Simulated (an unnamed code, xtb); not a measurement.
# Relative energy of two conformers of C2H4FGa

We compare I, `FC[CH2][Ga]`, a singlet, with II, `FC[CH2][Ga]`, a singlet. Both are isolated molecules in the gas phase, relaxed with B3LYP-D3(BJ)/def2-SVP.

I (Å):

```yaml
atoms:
  - { symbol: C, position_ang: [-2.2533, 1.9982, 0.0134] }
  - { symbol: C, position_ang: [-0.7569, 1.9040, 0.0293] }
  - { symbol: F, position_ang: [-2.7910, 0.9912, 0.8993] }
  - { symbol: Ga, position_ang: [-0.3820, 0.3044, 1.3831] }
  - { symbol: H, position_ang: [-2.6522, 2.9511, 0.3947] }
  - { symbol: H, position_ang: [-2.7111, 1.7862, -0.9653] }
  - { symbol: H, position_ang: [-0.3251, 1.6595, -0.9558] }
  - { symbol: H, position_ang: [-0.2665, 2.8201, 0.3993] }
```

II (Å):

```xyz
8

C     0.1914    0.5848    0.2679
C     0.1728   -0.6646   -0.5729
F     1.1353    1.5087   -0.1818
Ga   -1.1619   -2.1838   -0.0863
H     1.1759   -1.1364   -0.5679
H    -0.7897    1.0946    0.2548
H    -0.0444   -0.4045   -1.6284
H     0.4390    0.3584    1.3216
```

Which of the two would you expect CCSD(T)/def2-TZVP electronic energies to favour?

Structure I; the calculation gives E(II) − E(I) = +1.66 kcal/mol.

The same difference at several levels:

```
                level               geometry  E(II) − E(I) (kcal/mol)  departure from the last row (kcal/mol)  job, with rough time for the two
B3LYP-D3(BJ)/def2-SVP  B3LYP-D3(BJ)/def2-SVP                     +3.03                                   +1.37                optimisation, 22 s
         HF/def2-TZVP  B3LYP-D3(BJ)/def2-SVP                     −0.07                                   −1.73           part of the CCSD(T) run
        MP2/def2-TZVP  B3LYP-D3(BJ)/def2-SVP                     +1.83                                   +0.17           part of the CCSD(T) run
    CCSD(T)/def2-TZVP  B3LYP-D3(BJ)/def2-SVP                     +1.66                                                        single point, 94 s
```

HF/def2-TZVP finds them nearly level. The largest departure from CCSD(T)/def2-TZVP is that of HF/def2-TZVP, 1.73 kcal/mol. Levels run at GFN2-xTB geometries aren't shown.

With harmonic frequencies from B3LYP-D3(BJ)/def2-SVP (ideal gas, rigid rotor, one conformer each, 400 K, 1 atm): the zero-point term adds +0.21 kcal/mol; ΔH is +1.80 and ΔG +2.00 kcal/mol.

The correlated steps freeze 12 core orbitals; the filled d shell of Ga is correlated, in a basis made for valence electrons. Codes used: unnamed code; the last row on 2 threads of Arm Neoverse V2 on a shared host.
